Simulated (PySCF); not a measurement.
**How exact exchange moves a shielding**

Molecule: SMILES CCN[SiH2]N, C2H10N2Si.

Cartesian coordinates in Å; atom numbers follow the order of the lines, from 1:
```xyz
15

C    -2.2584   -0.4452   -0.3797
C    -1.2360    0.6444   -0.0845
N     0.0729    0.4105   -0.6500
Si    1.3940   -0.3865    0.1243
N     2.8565    0.2540   -0.5266
H    -3.2401   -0.2047    0.0589
H    -1.9285   -1.4141    0.0272
H    -2.3974   -0.5720   -1.4657
H    -1.1224    0.7522    1.0078
H    -1.6263    1.6166   -0.4388
H     0.0982    0.4670   -1.6635
H     1.1185   -0.1759    1.5860
H     1.5429   -1.8662   -0.0882
H     3.6888   -0.3214   -0.5698
H     3.0835    1.2379   -0.4411
```

GIAO shieldings (ppm, equivalent atoms averaged) in PySCF 2.14 on the PBE0-D3(BJ)/def2-SVP geometry, basis pcSseg-1, gas phase, non-relativistic:

```tsv
functional	exact exchange (%)	σ(C2)	σ(N3)	σ(N5)	σ(Si4)
BLYP	0	131.7	198.9	238.5	366.9
BP86	0	137.3	205.6	240.8	372.3
PBE	0	137.6	204.8	241.5	372.7
B3LYP	20	137.6	207.9	242.6	378.1
mPW1PW91	25	143.4	215.0	245.5	386.1
BHandHLYP	50	144.9	218.3	247.7	396.1
HF	100	155.5	232.9	254.3	429.9
```

Question: Fit each shielding as a line in the percentage of exact exchange.

Answer: σ(C2) = 135.6 + 0.20 x (rms 2.2 ppm); σ(N3) = 203.6 + 0.30 x (rms 2.6 ppm); σ(N5) = 240.5 + 0.14 x (rms 1.1 ppm); σ(Si4) = 369.7 + 0.59 x (rms 2.6 ppm). The functionals also differ in their semilocal parts, which the line can't hold; Hartree–Fock has no correlation at all.

Question: What does the line predict for PBE0 (25 %), and what does the run give?

Answer: σ(C2): 140.6 predicted, 144.2 computed; σ(N3): 211.1 predicted, 215.3 computed; σ(N5): 244.0 predicted, 246.3 computed; σ(Si4): 384.4 predicted, 387.0 computed ppm.

Run times: 8 timed runs behind this (inputs of 15 atoms) needed 7.1 to 25 s of wall time each (median 14 s), on one thread of Arm Neoverse V1 or Intel Xeon Platinum 8259CL. For example: HF/pcSseg-1 NMR shielding, 7.1 s; PBE0/pcSseg-1 NMR shielding, 12 s; BHandHLYP/pcSseg-1 NMR shielding, 12 s; B3LYP/pcSseg-1 NMR shielding, 15 s; BLYP/pcSseg-1 NMR shielding, 25 s; PBE/pcSseg-1 NMR shielding, 25 s. This isn't a like-for-like benchmark. The hosts were shared, so the times are rough.
